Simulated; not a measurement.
The same molecule with X = F, Cl, Br. PBE0-D4/def2-TZVP geometries, multiplicity 1. Each molecule was computed in one conformer, which needn't be the lowest.

Scalar relativity is left out up to krypton.

```json
{"X": "Cl", "molecule": "`N=C(N)Cl`", "mean X–C bond length / Å": "1.771", "HOMO energy (B3LYP/def2-TZVPP) / eV": "-7.35", "HOMO–LUMO gap (B3LYP/def2-TZVPP) / eV": "7.58", "HOMO–LUMO gap (PBE/def2-TZVPP) / eV": "5.73"}
{"X": "Br", "molecule": "`N=C(N)Br`", "mean X–C bond length / Å": "1.918", "HOMO energy (B3LYP/def2-TZVPP) / eV": "-7.41", "HOMO–LUMO gap (B3LYP/def2-TZVPP) / eV": "6.99", "HOMO–LUMO gap (PBE/def2-TZVPP) / eV": "5.25"}
```

Task: Give the row for X = F, `N=C(N)F`. (Estimate.)

Result: The calculation gave: 
```tsv
X	molecule	mean X–C bond length / Å	HOMO energy (B3LYP/def2-TZVPP) / eV	HOMO–LUMO gap (B3LYP/def2-TZVPP) / eV	HOMO–LUMO gap (PBE/def2-TZVPP) / eV
F	`N=C(N)F`	1.350	-7.31	7.82	6.15
```

From F to Br the mean X–C bond length rises at each step, by 0.568 Å in all; the HOMO energy (B3LYP/def2-TZVPP) falls at each step, by 0.10 eV in all; the HOMO–LUMO gap (B3LYP/def2-TZVPP) falls at each step, by 0.83 eV in all; the HOMO–LUMO gap (PBE/def2-TZVPP) falls at each step, by 0.90 eV in all. Bonds lengthen as the atom grows down the group.

B3LYP here is the variant with VWN-RPA as its local correlation; programs differ in this.

Spin–orbit coupling is left out; it splits and shifts lone-pair levels of the heavy atoms by tenths of an eV.

Positive LUMOs are unbound, so they and the gaps depend on the basis.

Wall times of runs on species here (7 atoms): PBE0-D4/def2-TZVPP single point (3 runs), 1.7 to 1.9 s each; PBE0-D4/def2-TZVP relaxation (3 runs), 15 to 21 s each; PBE0-D4/def2-TZVP vibrational analysis (3 runs), 52 to 57 s each. They ran on 2 to 4 threads of Arm Neoverse V1 or Intel Xeon Platinum 8581C (where recorded). Some hosts were shared, and the program was a development build.
